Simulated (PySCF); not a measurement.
AgF, charge -1, doublet, at a GFN2-xTB geometry (such geometries of metal compounds can be far from the true shape) (the multiplicity is a formal guess) (core potentials on Ag); PBE/def2-SVPD, IEF-PCM(n-hexane) in PySCF.

Input for PySCF:
```python
from pyscf import gto, scf, dft, solvent

mol = gto.M(
    atom='''
Ag   -0.000000   -0.000000   -0.381617
F     0.000000    0.000000    1.992888
''',
    basis='def2-svpd',
    ecp={'Ag': 'def2-svpd'},
    charge=-1,
    spin=1,
    verbose=4,
)

mf = dft.UKS(mol)
mf.xc = 'pbe'
mf = mf.PCM()
mf.with_solvent.method = 'IEF-PCM'
mf.with_solvent.eps = 1.8819
mf.kernel()
```

It wrote (shortened):

```
PySCF version 2.14.0

[INPUT] verbose = 4
[INPUT] num. atoms = 2
[INPUT] num. electrons = 29
[INPUT] charge = -1
[INPUT] spin (= nelec alpha-beta = 2S) = 1
[INPUT] symmetry False subgroup None
[INPUT] Mole.unit = angstrom
[INPUT] Symbol           X                Y                Z      unit          X                Y                Z       unit  Magmom
[INPUT]  1 Ag     0.000000000000   0.000000000000  -0.381617000000 AA    0.000000000000   0.000000000000  -0.721151614478 Bohr   0.0
[INPUT]  2 F      0.000000000000   0.000000000000   1.992888000000 AA    0.000000000000   0.000000000000   3.766012516932 Bohr   0.0

nuclear repulsion = 38.1087018419923
number of shells = 21
number of NR pGTOs = 93
number of NR cGTOs = 57
basis = def2-svpd
ecp = {'Ag': 'def2-svpd'}

******** <class 'pyscf.solvent._attach_solvent.PCMUKS'> ********
method = PCMUKS
initial guess = minao
damping factor = 0
level_shift factor = 0
DIIS = <class 'pyscf.scf.diis.CDIIS'>
diis_start_cycle = 1
diis_space = 8
diis_damp = 0
SCF conv_tol = 1e-09
SCF conv_tol_grad = None
SCF max_cycles = 50
direct_scf = True
direct_scf_tol = 1e-13
number electrons alpha = 15  beta = 14
XC library pyscf.dft.libxc version 7.1.2
    S. Lehtola, C. Steigemann, M. J. T. Oliveira, and M. A. L. Marques,  SoftwareX 7, 1–5 (2018)
XC functionals = pbe
    J. P. Perdew, K. Burke, and M. Ernzerhof,  Phys. Rev. Lett. 77, 3865 (1996)
    J. P. Perdew, K. Burke, and M. Ernzerhof,  Phys. Rev. Lett. 78, 1396 (1997)
    J. P. Perdew, K. Burke, and M. Ernzerhof,  Phys. Rev. Lett. 77, 3865 (1996)
    J. P. Perdew, K. Burke, and M. Ernzerhof,  Phys. Rev. Lett. 78, 1396 (1997)
radial grids:
    Treutler-Ahlrichs [JCP 102, 346 (1995); DOI:10.1063/1.469408] (M4) radial grids

becke partition: Becke, JCP 88, 2547 (1988); DOI:10.1063/1.454033
pruning grids: <function nwchem_prune>
grids dens level: 3
symmetrized grids: False
atomic radii adjust function: <function treutler_atomic_radii_adjust>
small_rho_cutoff = 0
******** <class 'pyscf.solvent.pcm.PCM'> (In testing) ********

WARN: PCM is an experimental feature. It is still in testing.
Features and APIs may be changed in the future.

lebedev_order = 29 (302 grids per sphere)
eps = 1.8819
frozen = False
Set gradient conv threshold to 3.16228e-05
tot grids = 36704
PCM E_diel = -0.132764677577407
Solvent Energy = -0.132764677577407
init E= -234.35818495948

PCM E_diel = -0.0551386766004763
Solvent Energy = -0.0551386766004763
cycle= 1 E= -245.841578391238  delta_E= -11.5  |g|= 1.22  |ddm|= 3.45
PCM E_diel = -0.55572529165919
Solvent Energy = -0.55572529165919
cycle= 2 E= -225.220611663945  delta_E= 20.6  |g|= 3.91  |ddm|= 17.2
PCM E_diel = -0.0599739746042892
Solvent Energy = -0.0599739746042892
cycle= 3 E= -246.117204786576  delta_E= -20.9  |g|= 1.07  |ddm|= 17.1
PCM E_diel = -0.0568603132789201
Solvent Energy = -0.0568603132789201
cycle= 4 E= -246.537639495877  delta_E= -0.42  |g|= 0.673  |ddm|= 1.75
PCM E_diel = -0.0476375634949285
Solvent Energy = -0.0476375634949285
cycle= 5 E= -246.723072821359  delta_E= -0.185  |g|= 0.122  |ddm|= 1.15
PCM E_diel = -0.0460059960736249
Solvent Energy = -0.0460059960736249
cycle= 6 E= -246.731359361775  delta_E= -0.00829  |g|= 0.042  |ddm|= 0.278
PCM E_diel = -0.046245173113361
Solvent Energy = -0.046245173113361
cycle= 7 E= -246.731864479868  delta_E= -0.000505  |g|= 0.0157  |ddm|= 0.0331
PCM E_diel = -0.0463284507018777
Solvent Energy = -0.0463284507018777
cycle= 8 E= -246.731977127667  delta_E= -0.000113  |g|= 0.00239  |ddm|= 0.0178
PCM E_diel = -0.0463994522416767
Solvent Energy = -0.0463994522416767
cycle= 9 E= -246.731979656347  delta_E= -2.53e-06  |g|= 0.00113  |ddm|= 0.00448
PCM E_diel = -0.0463809280420417
Solvent Energy = -0.0463809280420417
cycle= 10 E= -246.731980256289  delta_E= -6e-07  |g|= 0.000155  |ddm|= 0.000976
PCM E_diel = -0.0463796901512974
Solvent Energy = -0.0463796901512974
cycle= 11 E= -246.731980267278  delta_E= -1.1e-08  |g|= 3.48e-05  |ddm|= 0.000135
PCM E_diel = -0.0463793013053882
Solvent Energy = -0.0463793013053882
cycle= 12 E= -246.731980267787  delta_E= -5.09e-10  |g|= 2.18e-06  |ddm|= 3e-05
PCM E_diel = -0.0463793489850265
Solvent Energy = -0.0463793489850265
Extra cycle  E= -246.731980267781  delta_E= 5.85e-12  |g|= 4.77e-06  |ddm|= 7.25e-06
converged SCF energy = -246.731980267781  <S^2> = 0.75190429  2S+1 = 2.0019034
```
